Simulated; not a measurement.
Computed with an electronic-structure code on PBE0-D4/def2-TZVP structures; ΔE is electronic, products minus reactants. CCSD(T)/CBS adds triple-zeta CCSD(T) − MP2 to the extrapolated MP2 energy (def2 sets, frozen cores). This one scheme is used for every species. Functionals use def2-TZVPP. B3LYP here is the variant with VWN-RPA as its local correlation; programs differ in this. Scalar relativity is left out up to krypton. Each species was taken in one conformer, which may not be the lowest.

`[AlH2][O][SiH2][AlH2]` + `[ZnH2]` → `[AlH2][SiH2][ZnH]` + `[OH][AlH2]`  (formal exchange of groups at the Si–O bond)

| level | ΔE (kcal/mol) |
| --- | --- |
| PBE-D4 | 7.2 |
| PBE | 6.7 |
| revPBE | 6.5 |
| B3LYP | 12.7 |
| CAM-B3LYP | 15.1 |
| HF/def2-TZVPP | 19.6 |
| MP2/def2-TZVPP | 13.2 |
| HF/def2-QZVPP | 20.1 |

Problem. What does CCSD(T)/CBS give? (Estimate.)

Solution. The program gave: +11.8 kcal/mol. The listed levels differ from it by -4.6, -5.1, -5.3, 0.9, 3.3, 7.8, 1.4, 8.3 kcal/mol.

Largest T1 diagnostic among the species: 0.016.

In def2-TZVPP, CCSD(T) changes the Hartree–Fock value by −6.9 kcal/mol (the triples alone add −1.1 kcal/mol) and MP2 by −6.4 kcal/mol. The D4 term adds +0.8 kcal/mol with B3LYP and +0.5 kcal/mol with PBE0; it sums over pairs of atoms, weighted by their polarisabilities, and B3LYP, whose exchange is more repulsive, gets the larger term.

Wall-clock times of runs on species here (3 to 10 atoms): PBE0-D4/def2-TZVPP single point (4 runs), 0.7 to 4.2 s each on 2 to 4 threads; CCSD(T)/def2-TZVPP single point (2 runs), 2.9 s to 6.9 min each on 2 threads. They ran on Arm Neoverse V2 or virtual AMD Turin (where recorded). Some hosts were shared, so the times are rough. The program was a development build.
